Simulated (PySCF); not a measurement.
Match the calculated data to a structure.

All candidates are C7H13N.

| technique | computed result |
| --- | --- |
| NMR, other nuclei | isotropic shieldings of nuclei other than C and H, by class: -87 (1 N) ppm [GIAO PBE0/pcSseg-1] |
| Rotational structure | rotational constants A, B, C: 2.667, 1.834, 1.454 GHz [GFN2-xTB] |
| Dipole | 1.80 D [PBE0/pcSseg-1] |
| 1H NMR | chemical shifts (computed TMS as zero) by class: 3.63 (3 H), 2.75 (2 H), 1.57 (2 H), 1.32 (6 H) ppm [GIAO PBE0/pcSseg-1] |
| 13C NMR | chemical shifts (computed TMS as zero) by class: 178.5 (1 C), 50.9 (1 C), 41.7 (1 C), 31.9 (1 C), 28.8 (1 C), 27.9 (2 C) ppm [GIAO PBE0/pcSseg-1] |

The electronic properties come from PySCF, for the isolated species, density fitting. Levels stand in brackets. Geometry: GFN2-xTB; no solvent, vibrations or thermal averaging. NMR values are class means; diastereotopic atoms form classes of their own.

**Question.** Which candidate is it?
A. `C/N=C1/CCC1(C)C`
B. `C=NCC(C)=C(C)C`
C. `C=C[C@@H]1NC[C@@H]1CC`
D. `C=C[C@@H]1CN1C(C)C`
E. `CCC(C)(C)C1=NC1`

**Answer.** A. It is `C/N=C1/CCC1(C)C`. Numbering: `[CH3:1]/[N:2]=[C:3]1/[CH2:4][CH2:5][C:6]1([CH3:7])[CH3:8]`. Its formula, C7H13N, gives 2 degrees of unsaturation: 1 ring and 1 π bond in the structure found. 7 carbons fall into 6 classes; from least to most shielded: imine carbon [C3] (178.5 ppm), four-membered-ring carbon [C6] (50.9 ppm), N-methyl carbon [C1] (41.7 ppm), four-membered-ring carbon [C4] (31.9 ppm), four-membered-ring carbon [C5] (28.8 ppm), methyl carbon [C7/C8] (27.9 ppm, 2 C). Hydrogen classes from least to most shielded: 3 H on an N-methyl carbon, C1 (3.63 ppm), 2 H on a four-membered-ring carbon, C4 (2.75 ppm), 2 H on a four-membered-ring carbon, C5 (1.57 ppm), 6 H on 2 methyl carbons, C7/C8 (1.32 ppm). The other shieldings belong to: -87 ppm, imine nitrogen [N2]. By its constants the optimised geometry is an asymmetric top.

The others, at the same levels:
- `C=NCC(C)=C(C)C` fails: it has 7 carbon classes against 6; its computed 13C shifts are 152.2 (1 C), 138.9 (1 C), 132.3 (1 C), 71.0 (1 C), 23.5 (1 C), 22.7 (1 C), 20.1 (1 C) ppm, 1H shifts are 7.62 (1 H), 7.07 (1 H), 4.07 (2 H), 2.23 (3 H), 1.87 (3 H), 1.63 (3 H) ppm and rotational constant A is 3.119 GHz (against 2.667 GHz).
- `C=C[C@@H]1CN1C(C)C` fails: it has 7 carbon classes against 6; its computed 13C shifts are 152.0 (1 C), 120.2 (1 C), 62.6 (1 C), 43.8 (1 C), 34.6 (1 C), 25.0 (1 C), 24.3 (1 C) ppm, 1H shifts are 5.79 (1 H), 5.59 (1 H), 5.35 (1 H), 1.59 (1 H), 1.49 (1 H), 1.41 (1 H), 1.31 (1 H), 1.17 (3 H), 1.12 (3 H) ppm and rotational constant A is 4.122 GHz (against 2.667 GHz).
- `CCC(C)(C)C1=NC1` fails: its computed 13C shifts are 183.0 (1 C), 37.9 (1 C), 35.7 (1 C), 25.3 (2 C), 18.8 (1 C), 12.1 (1 C) ppm, 1H shifts are 1.67 (2 H), 1.32 (6 H), 1.12 (2 H), 0.75 (3 H) ppm and rotational constant A is 2.403 GHz (against 2.667 GHz).
- `C=C[C@@H]1NC[C@@H]1CC` fails: it has 7 carbon classes against 6; its computed 13C shifts are 148.5 (1 C), 122.4 (1 C), 69.7 (1 C), 55.4 (1 C), 41.4 (1 C), 29.2 (1 C), 13.9 (1 C) ppm, 1H shifts are 6.35 (1 H), 5.36 (1 H), 5.35 (1 H), 4.14 (1 H), 3.85 (1 H), 3.42 (1 H), 2.55 (1 H), 1.37 (1 H), 1.26 (1 H), 0.82 (3 H), 0.52 (1 H) ppm and rotational constant A is 2.896 GHz (against 2.667 GHz).

Each candidate is one conformer, not necessarily the lowest. Dipoles, sizes and rotational constants follow the conformer. The torsions of the flexible species, by atom-mapped SMILES:
- `[CH2:1]=[N:2][CH2:3][C:4]([CH3:5])=[C:6]([CH3:7])[CH3:8]`: C1–N2–C3–C4 113°, N2–C3–C4–C5 -102°
- `[CH2:1]=[CH:2][C@@H:3]1[CH2:4][N:5]1[CH:6]([CH3:7])[CH3:8]`: C1–C2–C3–C4 -140°, C4–N5–C6–C7 157°
- `[CH3:1][CH2:2][C:3]([CH3:4])([CH3:5])[C:6]1=[N:7][CH2:8]1`: C1–C2–C3–C4 -59°, C2–C3–C6–N7 -126°
- `[CH2:1]=[CH:2][C@@H:3]1[NH:4][CH2:5][C@@H:6]1[CH2:7][CH3:8]`: C1–C2–C3–N4 -136°, C5–C6–C7–C8 78°

Timing: 5 timed runs behind this (PBE0/pcSseg-1 NMR shielding; inputs of 21 atoms) took 32 to 53 s of wall time each (median 40 s), on one thread of Arm Neoverse V1 or Intel Xeon Platinum 8375C (where recorded). Some hosts were shared with other jobs.
